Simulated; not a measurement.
`[F][Ge]1([SiH3])[BH][CH2]1` + `[OH][Sn][OH]` → `[OH][Sn][O][SiH3]` + `[F][GeH]1[BH][CH2]1`  (cleavage of the Si–Ge bond)

Computed with an electronic-structure code on PBE0-D4/def2-TZVP structures; ΔE is electronic, products minus reactants. CBS: MP2 limit from def2 TZ/QZ plus the TZ coupled-cluster correction, frozen cores. DFT in def2-TZVPP. def2 core potentials past Kr. For Ge, Sn outer-core shells are correlated without core-valence functions, which leaves a few kJ/mol of doubt a bond. Scalar relativity is left out up to krypton. One conformer a species, not always the lowest.

(1) Is it downhill or uphill in electronic energy at CCSD(T)/CBS, and by how much? (Best estimate.)

(2) What do these levels give: LDA (SPW92), B97M-V, CAM-B3LYP-D4, CAM-B3LYP, HF/def2-TZVPP, CCSD/def2-TZVPP? (An estimate is asked.)

(3) What do rigid-rotor, harmonic-oscillator terms from PBE0-D4/def2-TZVP frequencies (298.15 K, 1 bar) make of the CCSD(T)/CBS value? (Best estimate.)

Largest T1 diagnostic among the species: 0.018.

## Answers

(1) The program gave: Downhill: ΔE = -19.1 kcal/mol.

(2) The program gave: LDA (SPW92) -14.6, B97M-V -20.6, CAM-B3LYP-D4 -21.0, CAM-B3LYP -21.1, HF/def2-TZVPP -25.8, CCSD/def2-TZVPP -20.6 kcal/mol.

(3) The program gave: ΔZPE = -1.0 kcal/mol, ΔH = -20.3 kcal/mol, ΔS = 3 J/(mol·K), ΔG = -20.5 kcal/mol.

In def2-TZVPP, CCSD(T) changes the Hartree–Fock value by +6.1 kcal/mol (the triples alone add +0.9 kcal/mol) and MP2 changes it by +5.3 kcal/mol. At CCSD(T), def2-SVP lies −2.2 kcal/mol from the extrapolated value and def2-TZVPP −0.5 kcal/mol.

Wall times of runs on species here (5 to 11 atoms): PBE0-D4/def2-TZVPP single point (4 runs), 1.4 to 2.8 s each; B3LYP-D4/def2-TZVPP single point (4 runs), 1.8 to 4.3 s each; PBE0-D4/def2-TZVP relaxation (4 runs), 9.5 to 37 s each; PBE0-D4/def2-TZVP vibrational analysis (4 runs), 38 s to 2.2 min each. They ran on 2 to 4 threads of Arm Neoverse V2 or Intel Xeon Platinum 8488C (where recorded). Some hosts were shared, and the program was a development build.
